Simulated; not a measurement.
Reactions of `CN[SiH](C)N`.

Program: an electronic-structure code. Geometries: PBE0-D4/def2-TZVP. ΔE: electronic, gas phase. CBS: MP2 limit from def2 TZ/QZ plus the TZ coupled-cluster correction, frozen cores. This one scheme is used for every species, atoms too. Functionals use def2-TZVPP. No spin–orbit coupling; open shells (•) take unrestricted orbitals. Spin–orbit coupling would lower the free atoms: a little for C, Si. One conformer a species, not always the lowest.

| reaction | CCSD(T)/CBS(def2) (kJ/mol) |
| --- | --- |
| `CN[SiH](C)N` → `CC(N)[SiH2]N` | 115 |
| `CN[SiH](C)N` → `CNC(N)[SiH3]` | 264 |
| `CN[SiH](C)N` + H₂S → `CN[SiH](N)S` + CH₄ | -76 |
| `CN[SiH](C)N` → `CNC` + `N[SiH]` | ? |
| `CN[SiH](C)N` + `O[SiH2]OP` → `CN[SiH](C)O` + `N[SiH2]OP` | ? |
| `CN[SiH](C)N` + `FCOC[SiH3]` → `CN[SiH](N)[SiH3]` + `CCOCF` | 21 |
| `CN[SiH](C)N` + HCl → `C[SiH](N)Cl` + CH₃NH₂ | ? |
| `CN[SiH](C)N` → `C[NH]`• + `C[SiH]N`• | 450 |
| `CN[SiH](C)N` + H₂ → `CN[SiH2]N` + CH₄ | -19 |
| `CN[SiH](C)N` → 2 C• + 10 H• + 2 N• + Si• | 5476 |

Q: Fill in the missing values. (Best estimate.)

A: Computed: `CN[SiH](C)N` → `CNC` + `N[SiH]`: +294.8 kJ/mol; `CN[SiH](C)N` + `O[SiH2]OP` → `CN[SiH](C)O` + `N[SiH2]OP`: -6.5 kJ/mol; `CN[SiH](C)N` + HCl → `C[SiH](N)Cl` + CH₃NH₂: -52.0 kJ/mol.

Largest T1 diagnostic: 0.015, for `N[SiH]`.

Wall-clock times of runs on species here: PBE0-D4/def2-TZVP vibrational analysis (15 runs), 0.15 s to 3.7 min each. They ran on 2 to 4 threads of various AMD EPYC and Arm Neoverse processors (where recorded), plus one NVIDIA H100 GPU for one of the runs. Some shared hosts and GPUs; development build.
